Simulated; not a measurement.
Results of a calculation; reference values are marked as such.
Exchange energies: the exact (Fock) value of the Kohn-Sham orbitals and density-functional approximations, in hartree. Species: Pr5+ [Xe]; K+ [Ar]; Fr58+ [Ar] 3d10 4s1; Cn [Rn] 5f14 6d10 7s2; Be [He] 2s2. Level of theory: non-relativistic Kohn-Sham, exchange-only PBE, spin-polarised, spherical densities, point nucleus (a radial shooting solver on a logarithmic mesh with Libxc functionals). Every spin shell is full or empty, so the densities are truly spherical. Functionals are evaluated on that one density, not self-consistently.

functional      Pr5+        K+     Fr58+        Cn        Be
exact       -203.382  -32.5275  -266.932  -595.188  -2.65221
LDA          -194.09   -30.083   -252.98   -575.65   -2.3038
PBE          -202.55   -32.347   -265.26   -593.10   -2.6275
PBEsol       -199.03   -31.440   -260.28   -585.72   -2.5105
revPBE       -202.80   -32.465   -265.81   -593.47   -2.6616
PW91         -203.39   -32.485   -266.34   -595.23   -2.6367
OPTX         -206.23   -32.564   -270.16   -608.57   -2.6540
TPSS         -202.70   -32.578   -265.60   -592.07   -2.6657
r2SCAN       -203.08   -32.534   -266.28   -593.56   -2.6464
TASK         -198.97   -31.580   -261.50   -585.57   -2.5972

Time and hardware: 5 timed runs behind this took 0.07 to 0.34 s of wall time each (median 0.12 s), on one thread (processor not recorded).
